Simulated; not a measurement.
The numbers below are computed, except where a source is named.
Species: Se XXVI. Configuration: [He] 2s2 2p5.

Code: a radial shooting solver on a logarithmic mesh with Libxc functionals. Model: scalar-relativistic Kohn-Sham, LDA (Slater exchange, VWN5 correlation), spin-polarised, spherical densities, finite nucleus; open shells are filled with parallel spins first; Fermi nuclear charge, rms radius 4.14 fm.

Energy parts (eV):
part                       energy
total                  -53319.968
kinetic                 54604.350
electron-nucleus      -114082.315
Hartree                  7439.148
exchange-correlation    -1281.150

Orbitals (lengths in bohr, moments of r in powers of bohr):
[
 {"orbital": "1s up", "occ.": "1", "eigenvalue (eV)": "-13797.84", "<r>": "0.04409", "<1/r>": "34.54"},
 {"orbital": "1s down", "occ.": "1", "eigenvalue (eV)": "-13791.09", "<r>": "0.04407", "<1/r>": "34.55"},
 {"orbital": "2s up", "occ.": "1", "eigenvalue (eV)": "-2797.822", "<r>": "0.1902", "<1/r>": "7.872"},
 {"orbital": "2s down", "occ.": "1", "eigenvalue (eV)": "-2788.503", "<r>": "0.1905", "<1/r>": "7.858"},
 {"orbital": "2p up", "occ.": "3", "eigenvalue (eV)": "-2629.536", "<r>": "0.1648", "<1/r>": "7.702"},
 {"orbital": "2p down", "occ.": "2", "eigenvalue (eV)": "-2618.344", "<r>": "0.1651", "<1/r>": "7.690"},
 {"orbital": "3s up", "occ.": "0", "eigenvalue (eV)": "-1122.389", "<r>": "0.4589", "<1/r>": "3.230"},
 {"orbital": "3s down", "occ.": "0", "eigenvalue (eV)": "-1120.141", "<r>": "0.4597", "<1/r>": "3.223"},
 {"orbital": "3p up", "occ.": "0", "eigenvalue (eV)": "-1070.139", "<r>": "0.4423", "<1/r>": "3.154"},
 {"orbital": "3p down", "occ.": "0", "eigenvalue (eV)": "-1067.546", "<r>": "0.4433", "<1/r>": "3.148"}
]

The highest occupied level is 2p down at -2618.3 eV. The spin density at the nucleus is -3.62 e/bohr^3 (1s -11.12, 2s 7.50). Summed over all electrons, <r^2> = 0.2554 bohr^2, which gives a Langevin (diamagnetic) susceptibility term of -0.202 x 10^-6 cm^3/mol. The electron density at the nucleus is 3.975e+04 e/bohr^3 (large components only). Spin moment in Bohr magnetons: 1.

Run time: the run behind this took 0.08 s of wall time on one thread (processor not recorded).
